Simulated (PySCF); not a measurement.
Precursor series Zr Cl-Br. Isolated molecules, 0 K electronic values unless said otherwise.

The dipole moment from two functionals at the same geometries (TPSS-D3(BJ)/def2-SVP), both in PySCF: PBE-D3(BJ)/def2-TZVP and B3LYP-D3(BJ)/def2-TZVP. B3LYP has the VWN-RPA correlation part, as in Gaussian. 

```json
[
 {"species": "0 of 4 Cl replaced by Br ([Zr(Cl)4])", "PBE-D3(BJ)/def2-TZVP (D)": "0.00", "B3LYP-D3(BJ)/def2-TZVP (D)": "0.01"},
 {"species": "3 of 4 Cl replaced by Br", "PBE-D3(BJ)/def2-TZVP (D)": "0.20", "B3LYP-D3(BJ)/def2-TZVP (D)": "0.18"},
 {"species": "4 of 4 Cl replaced by Br ([Zr(Br)4])", "PBE-D3(BJ)/def2-TZVP (D)": "0.00", "B3LYP-D3(BJ)/def2-TZVP (D)": "0.00"}
]
```

Over these rows, drawn at random from the members with no instability flagged (it was tested for open shells, ions and some series alone), the two functionals nearly agree. The dipole moments of tetrahedral [Zr(Cl)4] and [Zr(Br)4] are zero by symmetry, and the 0.01 D is a residue of a slightly uneven geometry. Only the mixed member compares the functionals: 0.20 D with PBE and 0.18 D with B3LYP.
